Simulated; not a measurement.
CH4Si, SMILES `C[SiH]` (charge 0, multiplicity 3).

Z-matrix (Å, degrees):
```
C
H 1 1.0915
H 1 1.0924 2 108.26
H 1 1.0925 2 108.26 3 -118.32
Si 1 1.8843 2 109.86 4 -120.83
H 5 1.4906 1 118.91 2 179.90
```
Charge 0, spin multiplicity 3.

Frozen-core energies in 6-31g from the program at a geometry from PBE0-D3(BJ)/def2-TZVP; the HF reference has <S^2> = 2.00 and the T1 diagnostic is 0.009.

```
level    energy (Ha)
-------  -----------
HF        -328.99633
MP2       -329.12110
CCSD      -329.14738
CCSD(T)   -329.15018
```

### Question
Estimate the energies of CCSDT, CCSDT(Q) and CCSDTQ, and give each level's difference from CCSDTQ.

### Answer

```
level     energy (Ha)  difference from CCSDTQ (mHa)
--------  -----------  ----------------------------
MP2        -329.12110                         29.69
CCSD       -329.14738                          3.41
CCSD(T)    -329.15018                          0.61
CCSDT      -329.15063                          0.16
CCSDT(Q)   -329.15079                          0.00
CCSDTQ     -329.15079                          0.00
```
